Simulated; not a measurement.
Polarisabilities and homonuclear dispersion coefficients (atomic units). Calculated with a radial shooting solver on a logarithmic mesh with Libxc functionals: scalar-relativistic Kohn-Sham, exchange-only LDA, spin-polarised, spherical densities, finite nucleus; open shells are filled with parallel spins first (spin-orbit coupling, left out, can overturn this in heavy ions); Fermi nuclear charge, rms radius of each element as measured or else 0.836 A^(1/3) + 0.57 fm. Response by self-consistent Sternheimer equations with the Hartree and adiabatic exchange-only LDA kernel, the relativistic mass of each level held fixed and spin-orbit coupling left out. For heavy and open-shell atoms this level of theory can miss by tens of per cent. "Uncoupled" leaves out the induced potential. Quadrupole and octupole values are given only where no p, d or f shell is open.

species  configuration  alpha1 (bohr^3)  alpha1, uncoupled  alpha2 (bohr^5)  alpha3 (bohr^7)     C6      C8  recommended alpha1
Ra            [Rn] 7s2            244.3              445.9             8446           286600   4805  795500           246 +/- 4
Ra+           [Rn] 7s1            104.6              141.8             2859            37270   1191  123000                   -
Ra2+              [Rn]            14.11              24.21            71.21            704.1  127.3    3345                   -
Ra3+          [Hg] 6p5            10.69              18.02                -                -  83.62       -                   -
Ra4+          [Hg] 6p4            8.263              13.78                -                -  56.25       -                   -
Ra5+          [Hg] 6p3            6.459              10.69                -                -  38.34       -                   -
Ra6+          [Hg] 6p2            5.100              8.567                -                -  26.41       -                   -

Recommended values: Schwerdtfeger and Nagle, table of static dipole polarisabilities (2023 update), measured or computed.

Timing: 7 timed runs behind this needed 1.4 to 5.4 s of wall time each (median 1.6 s), on one thread (processor not recorded).
